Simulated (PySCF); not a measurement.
# Finite-field polarisability of Al⁺ (aluminium, charge +1)

[Ne] 3s2, closed-shell 1S. All numbers are calculated (PySCF 2.14, scalar relativity by spin-free X2C-1e, in aug-cc-pCVTZ-DK with one added diffuse shell each of s, p, d, f type (9s8p6d4f, 91 functions)). Frozen: [Ne]. Energy changes in a uniform field (μhartree):

```json
{"axis": "x", "F (au)": "0.0028", "HF": "-102.217", "MP2": "-98.514", "CCSD": "-97.025", "CCSD(T)": "-97.025"}
{"axis": "x", "F (au)": "0.0056", "HF": "-408.971", "MP2": "-394.157", "CCSD": "-388.196", "CCSD(T)": "-388.196"}
```

Derive α along x at CCSD(T) from the two fields.

With ΔE = −αF²/2 − γF⁴/24, α = −(16 ΔE(F) − ΔE(2F))/(6F²) = 24.75 bohr³.

And the mean polarisability at each level?

HF 26.07, MP2 25.13, CCSD 24.75, CCSD(T) 24.75 bohr³.

The same two fields give the second hyperpolarisability, to two digits from the fit; its basis error is larger: HF 3400, MP2 3300, CCSD 3100, CCSD(T) 3100 au.
